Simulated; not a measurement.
Exchange energies: the exact (Fock) value of the Kohn-Sham orbitals and density-functional approximations, as 100 (|E| - |E exact|)/|E exact|, negative where the magnitude is too small. Species: Ne7+ [He] 2s1; He+ 1s1; Tl3+ [Xe] 4f14 5d10; Li2+ 1s1; Mn [Ar] 3d5 4s2. All-electron calculation, non-relativistic Kohn-Sham, PBE, spin-polarised, spherical densities, point nucleus. Program: a radial shooting solver on a logarithmic mesh with Libxc functionals. Every spin shell is full or empty, so the densities are truly spherical. Functionals are evaluated on that one density, not self-consistently.

| functional | Ne7+ | He+ | Tl3+ | Li2+ | Mn |
|---|---|---|---|---|---|
| exact (hartree) | -6.83178 | -0.618988 | -351.504 | -0.931374 | -50.8762 |
| LDA | -13.24 | -14.13 | -3.80 | -14.16 | -6.41 |
| B88 | -0.36 | -0.68 | +0.05 | -0.74 | +0.25 |
| PBEsol | -5.60 | -6.17 | -1.80 | -6.22 | -2.76 |
| AM05 | -10.35 | -10.91 | -3.60 | -10.95 | -5.76 |
| B86b | -0.44 | -0.92 | -0.02 | -1.00 | +0.30 |
| G96 | -0.14 | -0.25 | +0.45 | -0.31 | +0.41 |
| APBE | +0.22 | -0.32 | +0.22 | -0.40 | +0.74 |
| TPSS | +0.35 | +0.11 | -0.44 | +0.07 | +0.26 |
| SCAN | -0.18 | +0.11 | +0.04 | +0.07 | +0.40 |
| r2SCAN | -0.23 | +0.11 | -0.19 | +0.07 | +0.13 |
| Tao-Mo | +0.46 | +0.15 | -0.85 | +0.10 | -0.24 |
| TASK | -1.75 | +0.11 | -1.80 | +0.07 | -2.73 |
| MVS | -0.34 | +0.12 | +0.08 | +0.08 | +0.03 |

Cost: 5 timed runs behind this took 0.11 to 0.4 s of wall time each (median 0.14 s), on one thread (processor not recorded).
